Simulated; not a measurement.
Program: an electronic-structure code.

The input (input.yaml):

```yaml
crystal:
  periodic: [false, false, false]
  atoms:
    - { symbol: C, position_ang: [0.805589, -2.198158, 0.023832] }
    - { symbol: C, position_ang: [0.457706, -0.73151, 0.371368] }
    - { symbol: Al, position_ang: [0.735032, 0.714994, -1.06292] }
    - { symbol: B, position_ang: [-0.918821, -0.15516, 0.264229] }
    - { symbol: B, position_ang: [-1.071973, 1.487931, 0.503912] }
    - { symbol: O, position_ang: [-2.006021, 2.093483, 1.299625] }
    - { symbol: H, position_ang: [0.114028, -2.603943, -0.737958] }
    - { symbol: H, position_ang: [0.72031, -2.837049, 0.926382] }
    - { symbol: H, position_ang: [1.843076, -2.31121, -0.353334] }
    - { symbol: H, position_ang: [1.171785, -0.312844, 1.10829] }
    - { symbol: H, position_ang: [0.039417, 0.785369, -2.400291] }
    - { symbol: H, position_ang: [2.035708, 1.433533, -0.789319] }
    - { symbol: H, position_ang: [-1.763007, -0.767975, -0.291406] }
    - { symbol: H, position_ang: [-0.296425, 2.233989, -0.090709] }
    - { symbol: H, position_ang: [-1.888005, 3.117752, 1.257699] }
magnetization:
  spin_polarized: true
basis:
  gaussian: { orbitals: STO-3G }
hamiltonian:
  xc: pbe
md:
  timestep: 0.5
  n_steps: 25
  ensemble: nve
  temperature: 2000.0
  initial_velocities: maxwell_boltzmann
  seed: 621107
  masses: [{ species: C, mass: 0.0 }]
```

Command:

```bash
$ dft run input.yaml --threads 1 --pin off --max-ram 2048MiB --backend cpu --events-out ev --progress --plain --runs-dir out
```

**Question.** What happens when this is run?

**Answer.** The input was rejected before any iteration.

```
Error: invalid value for `md.masses[].mass`: must be finite and > 0; got 0 u
```

Time and hardware: the PBE/STO-3G dynamics run behind this (15 atoms in its input) lasted 0.02 s of wall time on one thread of Arm Neoverse V2. The host was shared, and the program was a development build.
